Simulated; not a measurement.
Results of a calculation; reference values are marked as such.
All-electron atom: Ac84+ in [He] 2s2 2p1 (the NIST ground configuration).

Code: a radial shooting solver on a logarithmic mesh with Libxc functionals. Model: non-relativistic Kohn-Sham, TPSS, spin-polarised, spherical densities, point nucleus; open shells are filled with parallel spins first (spin-orbit coupling, left out, can overturn this in heavy ions); meta-GGA in the generalised Kohn-Sham scheme; relativity is left out, which matters for an element this heavy.

Energy parts (eV):
total: -290768.29
kinetic: 290764.15
electron-nucleus: -587086.87
Hartree: 7849.38
exchange-correlation: -2294.95

Orbitals (lengths in bohr, moments of r in powers of bohr; r(90%) holds 90 % of the orbital's charge):
[
 {"orbital": "1s up", "occ.": "1", "eigenvalue (eV)": "-104225.2", "<r^2>": "0.0003835", "r(90%)": "0.0301", "<1/r>": "88.60"},
 {"orbital": "1s down", "occ.": "1", "eigenvalue (eV)": "-104196.4", "<r^2>": "0.0003832", "r(90%)": "0.0301", "<1/r>": "88.63"},
 {"orbital": "2s up", "occ.": "1", "eigenvalue (eV)": "-25166.98", "<r^2>": "0.005519", "r(90%)": "0.105", "<1/r>": "21.76"},
 {"orbital": "2s down", "occ.": "1", "eigenvalue (eV)": "-25120.96", "<r^2>": "0.005530", "r(90%)": "0.105", "<1/r>": "21.73"},
 {"orbital": "2p up", "occ.": "1", "eigenvalue (eV)": "-24925.36", "<r^2>": "0.004000", "r(90%)": "0.0924", "<1/r>": "21.70"},
 {"orbital": "2p down", "occ.": "0", "eigenvalue (eV)": "-24861.31", "<r^2>": "0.004012", "r(90%)": "0.0925", "<1/r>": "21.68"},
 {"orbital": "3s up", "occ.": "0", "eigenvalue (eV)": "-10998.64", "<r^2>": "0.02776", "r(90%)": "0.225", "<1/r>": "9.553"},
 {"orbital": "3s down", "occ.": "0", "eigenvalue (eV)": "-10985.66", "<r^2>": "0.02781", "r(90%)": "0.225", "<1/r>": "9.542"},
 {"orbital": "3p up", "occ.": "0", "eigenvalue (eV)": "-10916.88", "<r^2>": "0.02446", "r(90%)": "0.214", "<1/r>": "9.531"},
 {"orbital": "3p down", "occ.": "0", "eigenvalue (eV)": "-10901.07", "<r^2>": "0.02452", "r(90%)": "0.215", "<1/r>": "9.523"}
]

The highest occupied level is 2p up at -24925 eV. Summed over all electrons, <r^2> = 0.01582 bohr^2, which gives a Langevin (diamagnetic) susceptibility term of -0.0125 x 10^-6 cm^3/mol.

Time and hardware: the run behind this took 0.06 s (wall time) on one thread (processor not recorded).
